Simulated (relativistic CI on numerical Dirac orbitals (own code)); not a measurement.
## Pa¹⁴⁺: what numerical and physical settings do to a radial Dirac CI calculation

Reference input:

```
atom Pa  Z=91  charge=14  electrons=77
nucleus A=231  rms_radius_fm=5.6995
hamiltonian dirac-coulomb  breit=on  qed=on  c_scale=1
orbitals kli  potential=per-configuration
slater_scale 1
correlation none
mixing on
grid step=0.0125 r_max=13.4
scf mixing=0.4 start=green max_iterations=150 tolerance=2e-08 node_fill=0.05
configurations
  [Xe] 4f14 5d9
end
```

Computed lowest total energy -27159.70143 Ha, first excitation 64502.4 cm⁻¹, 12 SCF steps. Runs with settings changed; * marks those that are bad on purpose:

```
                                        Changed    Outcome  Lowest level   ΔE (Ha)  First excitation (cm⁻¹)  SCF steps                                                       Message
QED terms off, Breit term off, Slater scale 0.5  converged     5d⁹ ²D5/2     -61.4                  65223.4         12                                                              
                             iteration limit 30  converged     5d⁹ ²D5/2         0                  64502.4         12                                                              
                            SCF tolerance 1e-10  converged     5d⁹ ²D5/2  4.87e-10                  64502.4         13                                                              
                             iteration limit 20  converged     5d⁹ ²D5/2         0                  64502.4         12                                                              
                               Slater scale 2 *  converged     5d⁹ ²D5/2  -0.00122                  65173.8         12                                                              
                                    charge 16 *    refused                                                           0  configuration [Xe] 4f14 5d9 has 77 electrons, the ion has 75
```
